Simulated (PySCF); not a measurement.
The group X on formyl-X is varied. Gas-phase values, no solvent. One relaxed conformer stands for each flexible species; it need not be the lowest. Strings in code marks are SMILES.

The S1 excitation (TDA) from two functionals at the same geometries (B3LYP-D3(BJ)/def2-TZVP), both in PySCF: PBE-D3(BJ)/def2-TZVP and B3LYP-D3(BJ)/def2-TZVP. B3LYP has the VWN-RPA correlation part, as in Gaussian. Excitations are Tamm–Dancoff values on a coarser integration grid. The basis has no diffuse functions, so Rydberg states are missing or too high.

| species | PBE-D3(BJ)/def2-TZVP (eV) | B3LYP-D3(BJ)/def2-TZVP (eV) |
|---|---|---|
| X = isopropyl (`CC(C)C=O` (C–C–C–O torsion 119°)) | 4.13 | 4.28 |
| X = amino | 5.58 | 5.71 |
| X = methylsulfinyl (`C[S@](=O)C=O` (O–S–C–O torsion 170°)) | 2.86 | 3.37 |
| X = propynyl | 3.55 | 3.83 |

Over these rows, drawn at random from the members with no instability flagged (it was tested for open shells, ions and some series alone), PBE minus B3LYP-D3(BJ): mean -0.27 eV, from -0.51 eV to -0.13 eV.
